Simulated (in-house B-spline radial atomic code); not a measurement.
The thulium ion Tm²⁺: [Xe] 4f13

All numbers are computed (Dirac-Kohn-Sham B97-1, spherical fractional occupations; Fermi nucleus of rms radius 5.2256 fm) with an all-electron radial atomic-structure program (B-spline basis), not measured.

Effective charges: Z_r = [3n² - l(l+1)]/(2<r>) from the radius, Z_e = n√(-2ε) from the energy, and Slater's rules. Values are occupation-weighted means over j. An effective charge above Z reflects the relativistic contraction of the inner shells.

```json
{"shell": "1s", "electrons": "2", "ε (eV)": "-59328", "<r> (bohr)": "0.02001", "Z_r": "74.95", "Z_e": "66.03", "Slater": "68.70"}
{"shell": "2s", "electrons": "2", "ε (eV)": "-10045", "<r> (bohr)": "0.08429", "Z_r": "71.18", "Z_e": "54.34", "Slater": "64.85"}
{"shell": "2p", "electrons": "6", "ε (eV)": "-8917.2", "<r> (bohr)": "0.07502", "Z_r": "66.65", "Z_e": "51.20", "Slater": "64.85"}
{"shell": "3s", "electrons": "2", "ε (eV)": "-2280.4", "<r> (bohr)": "0.2204", "Z_r": "61.24", "Z_e": "38.84", "Slater": "57.75"}
{"shell": "3p", "electrons": "6", "ε (eV)": "-1933.3", "<r> (bohr)": "0.2195", "Z_r": "56.95", "Z_e": "35.76", "Slater": "57.75"}
{"shell": "3d", "electrons": "10", "ε (eV)": "-1482.1", "<r> (bohr)": "0.1999", "Z_r": "52.53", "Z_e": "31.31", "Slater": "47.85"}
{"shell": "4s", "electrons": "2", "ε (eV)": "-466.21", "<r> (bohr)": "0.4979", "Z_r": "48.20", "Z_e": "23.41", "Slater": "41.25"}
{"shell": "4p", "electrons": "6", "ε (eV)": "-350.72", "<r> (bohr)": "0.5277", "Z_r": "43.59", "Z_e": "20.31", "Slater": "41.25"}
{"shell": "4d", "electrons": "10", "ε (eV)": "-191.43", "<r> (bohr)": "0.5726", "Z_r": "36.68", "Z_e": "15.00", "Slater": "29.85"}
{"shell": "5s", "electrons": "2", "ε (eV)": "-70.481", "<r> (bohr)": "1.235", "Z_r": "30.37", "Z_e": "11.38", "Slater": "12.20"}
{"shell": "5p", "electrons": "6", "ε (eV)": "-43.227", "<r> (bohr)": "1.462", "Z_r": "24.97", "Z_e": "8.91", "Slater": "12.20"}
{"shell": "4f", "electrons": "13", "ε (eV)": "-19.428", "<r> (bohr)": "0.794", "Z_r": "22.67", "Z_e": "4.78", "Slater": "18.80"}
```

The least bound orbital is 4f7/2 at -18.89 eV, while the most diffuse is 5p3/2 (<r> = 1.498 bohr against 0.8023 bohr): energy order and size order differ.

Spin-orbit splittings of the orbital energies (j = l + 1/2 above j = l - 1/2 when positive): 2p 980.4 eV, 3p 207.8 eV, 3d 45.33 eV, 4p 47.09 eV, 4d 8.616 eV, 5p 5.88 eV, 4f 1.25 eV.

For the 1s electron the small component carries 6.68 % of the norm, the zero-frequency Breit interaction raises the level by 193.1 eV, self-energy by 118.1 eV, and vacuum polarisation lowers it by 20.74 eV.

Caution: exact exchange at fractional occupations of open shells leaves self-interaction of up to several eV.

Time and hardware: the run behind this took 3.1 s of wall time on one thread (processor not recorded).
